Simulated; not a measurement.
**Nudged elastic band run: Cl5H3PTa**

Input:

```yaml
crystal:
  periodic: [false, false, false]
  atoms:
    - { symbol: Ta, position_ang: [-0.400993, 1.004007, -0.071226] }
    - { symbol: Cl, position_ang: [1.885941, 1.042587, 0.150701] }
    - { symbol: Cl, position_ang: [-0.631646, 1.673984, 2.162946] }
    - { symbol: Cl, position_ang: [-0.169994, 0.32788, -2.305958] }
    - { symbol: Cl, position_ang: [-1.516907, 2.891065, -0.754453] }
    - { symbol: Cl, position_ang: [-1.568229, -0.923237, 0.388158] }
    - { symbol: P, position_ang: [1.82248, -3.87211, 1.718052] }
    - { symbol: H, position_ang: [1.258937, -4.619396, 0.659808] }
    - { symbol: H, position_ang: [3.139881, -4.344673, 1.526136] }
    - { symbol: H, position_ang: [1.999331, -2.691705, 0.963133] }
basis:
  gaussian: { orbitals: def2-SVP }
hamiltonian:
  xc: hf
neb:
  order_check: false
  images: 5
  f_tol: 0.03
  max_iterations: 60
  final_atoms:
    - { symbol: Ta, position_ang: [-0.88641337, -0.38695198, 0.31016904] }
    - { symbol: Cl, position_ang: [3.92100675, -0.20556212, 0.26012521] }
    - { symbol: Cl, position_ang: [-0.73619898, 0.03813078, 2.60837497] }
    - { symbol: Cl, position_ang: [-0.78304625, -1.29408762, -1.84705858] }
    - { symbol: Cl, position_ang: [0.23230432, 1.53711324, -0.2772592] }
    - { symbol: Cl, position_ang: [-3.19074575, -0.51417227, 0.3720206] }
    - { symbol: P, position_ang: [0.29593806, -2.53852115, 0.94375038] }
    - { symbol: H, position_ang: [1.18360777, -2.73305621, -0.12631321] }
    - { symbol: H, position_ang: [1.21771408, -2.11177449, 1.91264664] }
    - { symbol: H, position_ang: [4.56463437, -1.30271618, 0.28084114] }
  initial_path:
    images:
      - { positions_ang: [[-0.400993, 1.004007, -0.071226], [1.885941, 1.042587, 0.150701], [-0.631646, 1.673984, 2.162946], [-0.169994, 0.32788, -2.305958], [-1.516907, 2.891065, -0.754453], [-1.568229, -0.923237, 0.388158], [1.82248, -3.87211, 1.718052], [1.258937, -4.619396, 0.659808], [3.139881, -4.344673, 1.526136], [1.999331, -2.691705, 0.963133]] }
      - { positions_ang: [[-0.26549372, 0.67139338, -0.04544489], [2.19910335, 0.69465902, 0.10899527], [-0.42496835, 1.10931778, 2.26727042], [-0.10578842, 0.22936898, -2.35853353], [-1.4192825, 2.64346443, -0.49620115], [-1.45711585, -1.3253186, 0.25039922], [1.50800517, -3.34014901, 1.6164653], [0.86687547, -4.2106221, 0.78857393], [2.83909124, -3.74271495, 1.38205657], [2.07837461, -2.24099695, 0.92371586]] }
      - { positions_ang: [[-0.12999444, 0.33877976, -0.01966378], [2.51226569, 0.34673105, 0.06728954], [-0.2182907, 0.54465157, 2.37159483], [-0.04158284, 0.13085796, -2.41110906], [-1.321658, 2.39586387, -0.2379493], [-1.34600269, -1.72740019, 0.11264045], [1.19353035, -2.80818802, 1.51487861], [0.47481394, -3.80184821, 0.91733986], [2.53830148, -3.14075689, 1.23797713], [2.15741822, -1.79028889, 0.88429872]] }
      - { positions_ang: [[0.00550484, 0.00616615, 0.00611733], [2.82542804, -0.00119693, 0.02558382], [-0.01161305, -0.02001465, 2.47591925], [0.02262273, 0.03234694, -2.4636846], [-1.22403351, 2.1482633, 0.02030255], [-1.23488954, -2.12948179, -0.02511833], [0.87905552, -2.27622703, 1.41329191], [0.08275241, -3.39307431, 1.04610579], [2.23751172, -2.53879884, 1.0938977], [2.23646183, -1.33958084, 0.84488158]] }
      - { positions_ang: [[-0.29180123, -0.12487323, 0.1074679], [3.19062094, -0.06931866, 0.10376428], [-0.25314169, -0.00063284, 2.52007116], [-0.2459336, -0.40979791, -2.25814259], [-0.73858756, 1.94454662, -0.0788847], [-1.88684161, -1.59104528, 0.10726131], [0.68468303, -2.3636584, 1.25677806], [0.4497042, -3.17306828, 0.65529946], [1.89757917, -2.39645739, 1.36681401], [3.01251934, -1.32729262, 0.6568681]] }
      - { positions_ang: [[-0.5891073, -0.25591261, 0.20881847], [3.55581385, -0.13744039, 0.18194474], [-0.49467034, 0.01874897, 2.56422307], [-0.51448992, -0.85194277, -2.05260058], [-0.25314162, 1.74082993, -0.17807195], [-2.53879368, -1.05260878, 0.23964096], [0.49031055, -2.45108978, 1.10026422], [0.81665599, -2.95306225, 0.26449312], [1.55764663, -2.25411594, 1.63973033], [3.78857686, -1.3150044, 0.46885462]] }
      - { positions_ang: [[-0.88641337, -0.38695198, 0.31016904], [3.92100675, -0.20556212, 0.26012521], [-0.73619898, 0.03813078, 2.60837497], [-0.78304625, -1.29408762, -1.84705858], [0.23230432, 1.53711324, -0.2772592], [-3.19074575, -0.51417227, 0.3720206], [0.29593806, -2.53852115, 0.94375038], [1.18360777, -2.73305621, -0.12631321], [1.21771408, -2.11177449, 1.91264664], [4.56463437, -1.30271618, 0.28084114]] }
```

Launched with:

```bash
$ dft run input.yaml --threads 4 --pin off --max-ram 5120MiB --backend cpu --events-out ev --progress --plain --runs-dir out
```

Output, in part (warnings, iteration lines):

```
NEB end point (image 0): max|allowed force component| = 2.990e-2 eV/Å (the criterion of neb.relax_end_points is 1.000e-2)
NEB end point (image 6): max|allowed force component| = 1.881e-2 eV/Å (the criterion of neb.relax_end_points is 1.000e-2)
NEB iter   1: max|band force component| = 1.799e1 eV/Å  barrier→ = 8.2814 eV  barrier← = 7.2459 eV  Δτ_max = 0.2000 Å  (410 SCF iters)
NEB iter   2: max|band force component| = 6.266e0 eV/Å  barrier→ = 6.3743 eV  barrier← = 5.3388 eV  Δτ_max = 0.2000 Å  (233 SCF iters)
NEB iter   3: max|band force component| = 2.724e0 eV/Å  barrier→ = 4.5537 eV  barrier← = 3.5181 eV  Δτ_max = 0.2000 Å  (223 SCF iters)
NEB iter   4: max|band force component| = 1.238e0 eV/Å  barrier→ = 3.7453 eV  barrier← = 2.7097 eV  Δτ_max = 0.2000 Å  (221 SCF iters)
NEB iter   5: max|band force component| = 7.011e-1 eV/Å  barrier→ = 3.3061 eV  barrier← = 2.2706 eV  Δτ_max = 0.2000 Å  (209 SCF iters)
NEB iter   6: max|band force component| = 2.689e0 eV/Å  barrier→ = 3.0218 eV  barrier← = 1.9863 eV  Δτ_max = 0.1002 Å  (213 SCF iters)
NEB iter   7: max|band force component| = 5.623e-1 eV/Å  barrier→ = 2.7774 eV  barrier← = 1.7419 eV  Δτ_max = 0.2000 Å  (212 SCF iters)
NEB iter   8: max|band force component| = 1.804e0 eV/Å  barrier→ = 2.6458 eV  barrier← = 1.6103 eV  Δτ_max = 0.1016 Å  (212 SCF iters)
NEB iter   9: max|band force component| = 5.321e-1 eV/Å  barrier→ = 2.5736 eV  barrier← = 1.5381 eV  CI = image 3  Δτ_max = 0.1979 Å  (213 SCF iters)
NEB iter  10: max|band force component| = 6.837e-1 eV/Å  barrier→ = 2.6039 eV  barrier← = 1.5684 eV  CI = image 3  Δτ_max = 0.1992 Å  (213 SCF iters)
NEB iter  11: max|band force component| = 1.239e0 eV/Å  barrier→ = 2.7671 eV  barrier← = 1.7316 eV  CI = image 3  Δτ_max = 0.1979 Å  (211 SCF iters)
NEB iter  12: max|band force component| = 1.330e0 eV/Å  barrier→ = 2.8879 eV  barrier← = 1.8524 eV  CI = image 3  Δτ_max = 0.1964 Å  (204 SCF iters)
NEB iter  13: max|band force component| = 1.662e0 eV/Å  barrier→ = 3.0007 eV  barrier← = 1.9651 eV  CI = image 3  Δτ_max = 0.1989 Å  (206 SCF iters)
NEB iter  14: max|band force component| = 1.594e0 eV/Å  barrier→ = 3.0754 eV  barrier← = 2.0398 eV  CI = image 3  Δτ_max = 0.2000 Å  (201 SCF iters)
NEB iter  15: max|band force component| = 1.459e0 eV/Å  barrier→ = 2.9574 eV  barrier← = 1.9219 eV  CI = image 3  Δτ_max = 0.1974 Å  (207 SCF iters)
NEB iter  16: max|band force component| = 1.119e0 eV/Å  barrier→ = 2.8007 eV  barrier← = 1.7651 eV  CI = image 3  Δτ_max = 0.2000 Å  (210 SCF iters)
NEB iter  17: max|band force component| = 5.765e-1 eV/Å  barrier→ = 2.5978 eV  barrier← = 1.5623 eV  CI = image 3  Δτ_max = 0.1835 Å  (204 SCF iters)
NEB iter  18: max|band force component| = 9.276e-1 eV/Å  barrier→ = 2.4873 eV  barrier← = 1.4518 eV  CI = image 3  Δτ_max = 0.0915 Å  (197 SCF iters)
NEB iter  19: max|band force component| = 9.253e-1 eV/Å  barrier→ = 2.4060 eV  barrier← = 1.3704 eV  CI = image 3  Δτ_max = 0.1802 Å  (198 SCF iters)
NEB iter  20: max|band force component| = 6.820e-1 eV/Å  barrier→ = 2.2716 eV  barrier← = 1.2361 eV  CI = image 3  Δτ_max = 0.2000 Å  (210 SCF iters)
NEB iter  21: max|band force component| = 8.731e-1 eV/Å  barrier→ = 2.0977 eV  barrier← = 1.0622 eV  CI = image 3  Δτ_max = 0.2000 Å  (213 SCF iters)
NEB iter  22: max|band force component| = 1.166e0 eV/Å  barrier→ = 1.9135 eV  barrier← = 0.8780 eV  CI = image 3  Δτ_max = 0.2000 Å  (207 SCF iters)
NEB iter  23: max|band force component| = 1.416e0 eV/Å  barrier→ = 1.7535 eV  barrier← = 0.7179 eV  CI = image 3  Δτ_max = 0.2000 Å  (205 SCF iters)
NEB iter  24: max|band force component| = 1.728e0 eV/Å  barrier→ = 1.6873 eV  barrier← = 0.6518 eV  CI = image 3  Δτ_max = 0.1995 Å  (200 SCF iters)
NEB iter  25: max|band force component| = 1.844e0 eV/Å  barrier→ = 1.7402 eV  barrier← = 0.7047 eV  CI = image 3  Δτ_max = 0.1997 Å  (196 SCF iters)
NEB iter  26: max|band force component| = 2.144e0 eV/Å  barrier→ = 2.0253 eV  barrier← = 0.9898 eV  CI = image 3  Δτ_max = 0.2000 Å  (208 SCF iters)
NEB iter  27: max|band force component| = 1.004e0 eV/Å  barrier→ = 2.1277 eV  barrier← = 1.0921 eV  CI = image 3  Δτ_max = 0.1975 Å  (210 SCF iters)
NEB iter  28: max|band force component| = 4.921e-1 eV/Å  barrier→ = 1.8964 eV  barrier← = 0.8608 eV  CI = image 3  Δτ_max = 0.2000 Å  (192 SCF iters)
NEB iter  29: max|band force component| = 4.416e-1 eV/Å  barrier→ = 1.8234 eV  barrier← = 0.7878 eV  CI = image 3  Δτ_max = 0.2000 Å  (199 SCF iters)
NEB iter  30: max|band force component| = 1.250e0 eV/Å  barrier→ = 1.7422 eV  barrier← = 0.7067 eV  CI = image 3  Δτ_max = 0.1013 Å  (202 SCF iters)
NEB iter  31: max|band force component| = 6.174e-1 eV/Å  barrier→ = 1.8092 eV  barrier← = 0.7737 eV  CI = image 3  Δτ_max = 0.1990 Å  (204 SCF iters)
NEB iter  32: max|band force component| = 8.341e-1 eV/Å  barrier→ = 1.7935 eV  barrier← = 0.7579 eV  CI = image 3  Δτ_max = 0.2000 Å  (209 SCF iters)
NEB iter  33: max|band force component| = 3.806e-1 eV/Å  barrier→ = 1.8142 eV  barrier← = 0.7787 eV  CI = image 3  Δτ_max = 0.2000 Å  (196 SCF iters)
NEB iter  34: max|band force component| = 1.878e-1 eV/Å  barrier→ = 1.8117 eV  barrier← = 0.7761 eV  CI = image 3  Δτ_max = 0.2000 Å  (200 SCF iters)
NEB iter  35: max|band force component| = 2.118e-1 eV/Å  barrier→ = 1.8104 eV  barrier← = 0.7748 eV  CI = image 3  Δτ_max = 0.1003 Å  (210 SCF iters)
NEB iter  36: max|band force component| = 1.747e-1 eV/Å  barrier→ = 1.8095 eV  barrier← = 0.7740 eV  CI = image 3  Δτ_max = 0.1009 Å  (211 SCF iters)
NEB iter  37: max|band force component| = 1.600e-1 eV/Å  barrier→ = 1.8097 eV  barrier← = 0.7742 eV  CI = image 3  Δτ_max = 0.1007 Å  (209 SCF iters)
NEB iter  38: max|band force component| = 1.528e-1 eV/Å  barrier→ = 1.8082 eV  barrier← = 0.7727 eV  CI = image 3  Δτ_max = 0.1006 Å  (209 SCF iters)
NEB iter  39: max|band force component| = 2.329e-1 eV/Å  barrier→ = 1.8073 eV  barrier← = 0.7718 eV  CI = image 3  Δτ_max = 0.0996 Å  (211 SCF iters)
NEB iter  40: max|band force component| = 1.576e-1 eV/Å  barrier→ = 1.8091 eV  barrier← = 0.7736 eV  CI = image 3  Δτ_max = 0.1973 Å  (163 SCF iters)
NEB iter  41: max|band force component| = 2.592e-1 eV/Å  barrier→ = 1.8089 eV  barrier← = 0.7734 eV  CI = image 3  Δτ_max = 0.0992 Å  (174 SCF iters)
NEB iter  42: max|band force component| = 2.863e-1 eV/Å  barrier→ = 1.8070 eV  barrier← = 0.7715 eV  CI = image 3  Δτ_max = 0.0499 Å  (199 SCF iters)
NEB iter  43: max|band force component| = 2.129e-1 eV/Å  barrier→ = 1.8091 eV  barrier← = 0.7736 eV  CI = image 3  Δτ_max = 0.0504 Å  (198 SCF iters)
NEB iter  44: max|band force component| = 3.888e-1 eV/Å  barrier→ = 1.8036 eV  barrier← = 0.7680 eV  CI = image 3  Δτ_max = 0.0501 Å  (185 SCF iters)
NEB iter  45: max|band force component| = 3.270e-1 eV/Å  barrier→ = 1.7996 eV  barrier← = 0.7640 eV  CI = image 3  Δτ_max = 0.0995 Å  (199 SCF iters)
NEB iter  46: max|band force component| = 5.474e-1 eV/Å  barrier→ = 1.7830 eV  barrier← = 0.7475 eV  CI = image 3  Δτ_max = 0.1005 Å  (187 SCF iters)
NEB iter  47: max|band force component| = 4.873e-1 eV/Å  barrier→ = 1.8031 eV  barrier← = 0.7676 eV  CI = image 3  Δτ_max = 0.1718 Å  (207 SCF iters)
NEB iter  48: max|band force component| = 7.274e-1 eV/Å  barrier→ = 1.8266 eV  barrier← = 0.7911 eV  CI = image 3  Δτ_max = 0.2000 Å  (205 SCF iters)
NEB iter  49: max|band force component| = 5.706e-1 eV/Å  barrier→ = 1.9580 eV  barrier← = 0.9224 eV  CI = image 3  Δτ_max = 0.2000 Å  (203 SCF iters)
NEB iter  50: max|band force component| = 7.721e-1 eV/Å  barrier→ = 2.0426 eV  barrier← = 1.0071 eV  CI = image 3  Δτ_max = 0.2000 Å  (198 SCF iters)
NEB iter  51: max|band force component| = 1.004e0 eV/Å  barrier→ = 2.3738 eV  barrier← = 1.3383 eV  CI = image 3  Δτ_max = 0.2000 Å  (212 SCF iters)
NEB iter  52: max|band force component| = 1.631e0 eV/Å  barrier→ = 2.2850 eV  barrier← = 1.2495 eV  CI = image 3  Δτ_max = 0.1002 Å  (199 SCF iters)
NEB iter  53: max|band force component| = 1.600e0 eV/Å  barrier→ = 2.1668 eV  barrier← = 1.1313 eV  CI = image 3  Δτ_max = 0.2000 Å  (193 SCF iters)
NEB iter  54: max|band force component| = 1.515e0 eV/Å  barrier→ = 1.9587 eV  barrier← = 0.9232 eV  CI = image 3  Δτ_max = 0.1997 Å  (196 SCF iters)
NEB iter  55: max|band force component| = 1.434e0 eV/Å  barrier→ = 1.8461 eV  barrier← = 0.8106 eV  CI = image 3  Δτ_max = 0.2000 Å  (198 SCF iters)
NEB iter  56: max|band force component| = 2.071e0 eV/Å  barrier→ = 1.8211 eV  barrier← = 0.7856 eV  CI = image 3  Δτ_max = 0.2000 Å  (202 SCF iters)
NEB iter  57: max|band force component| = 1.908e0 eV/Å  barrier→ = 1.8132 eV  barrier← = 0.7776 eV  CI = image 3  Δτ_max = 0.2000 Å  (192 SCF iters)
NEB iter  58: max|band force component| = 1.346e0 eV/Å  barrier→ = 1.8104 eV  barrier← = 0.7749 eV  CI = image 3  Δτ_max = 0.2000 Å  (203 SCF iters)
NEB iter  59: max|band force component| = 1.276e0 eV/Å  barrier→ = 1.8086 eV  barrier← = 0.7731 eV  CI = image 3  Δτ_max = 0.1993 Å  (196 SCF iters)
NEB iter  60: max|band force component| = 1.015e0 eV/Å  barrier→ = 1.8086 eV  barrier← = 0.7731 eV  CI = image 3  Δτ_max = 0.1993 Å  (204 SCF iters)
Error: NEB band did not converge after 60 iterations: max|band force component| = 1.01e0 eV/Å (threshold 3.0e-2); raise `neb.max_iterations` in a new run, which can start from the last band evaluated (`neb.initial_path`, with `crystal.atoms` and `neb.final_atoms` set to its first and last images), …
```

The run ended unconverged. The band didn't meet its force threshold, so its energies are provisional: the largest band force was still 1.01 eV/Å, and over the last iterations the top stayed at 1.81 eV. Neighbouring images lie up to 4.8 Å apart, so the band is torn or far too coarse. Inner images lie below an end point, which means an intermediate or an end that isn't the lowest structure nearby. The orbitals stay closed-shell, which can raise the energy where a bond breaks towards radicals; this wasn't checked here.

Final band (atoms are numbered from 1 in the order of the input):

```tsv
image	path coordinate (Å)	energy (eV)	Ta1–Cl2 (Å)	P7–H10 (Å)	Ta1–P7 (Å)
0	0.00	0.00	2.30	1.41	5.65
1	2.71	-0.01	2.30	1.41	5.51
2	5.41	0.01	2.35	1.41	4.91
3	8.12	1.81	2.78	1.77	2.66
4	12.63	1.58	6.30	5.03	2.59
5	17.40	1.79	5.39	4.76	2.54
6	22.21	1.04	4.81	4.49	2.54
```

Run time: 14 min on 4 threads of Arm Neoverse V1 (shared host), peak memory 0.59 GiB.
